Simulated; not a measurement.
Species: Zr III. Configuration: [Kr] 4d1 5p1 (not the ground configuration). Calculated with a radial shooting solver on a logarithmic mesh with Libxc functionals: scalar-relativistic Kohn-Sham, PBE, spin-polarised, spherical densities, finite nucleus; open shells are filled with parallel spins first (spin-orbit coupling, left out, can overturn this in heavy ions); Fermi nuclear charge, rms radius 4.2694 fm.

Radial electron density D(r) = 4 pi r^2 rho(r):

```
   r/bohr * D(r) (the largest magnitude, 61.6, reaches the edge; | marks zero)
 0.002583 |  *
 0.003473 |     *
 0.004632 |        *
 0.006178 |            *
  0.00824 |                   *
  0.01099 |                           *
  0.01478 |                                   *
  0.01971 |                                          *
  0.02629 |                                            *
  0.03506 |                                         *
  0.04676 |                                     *
  0.06287 |                                      *
  0.08385 |                                               *
   0.1118 |                                                      *
   0.1492 |                                                *
   0.1989 |                                   *
   0.2675 |                                  *
   0.3567 |                                        *
   0.4758 |                                *
   0.6346 |                *
   0.8464 |        *
    1.129 |       *
    1.518 |    *
    2.024 | *
      2.7 |*
    3.601 *
    4.803 *
    6.458 *
    8.613 *
```

D(r) has 3 maxima, at r = 0.0261, 0.115, 0.368 bohr, and minima at 0.0527, 0.235 bohr, inside which lie 2.04, 11.07 electrons.

The calculation behind this needed 0.2 s on one thread (processor not recorded).
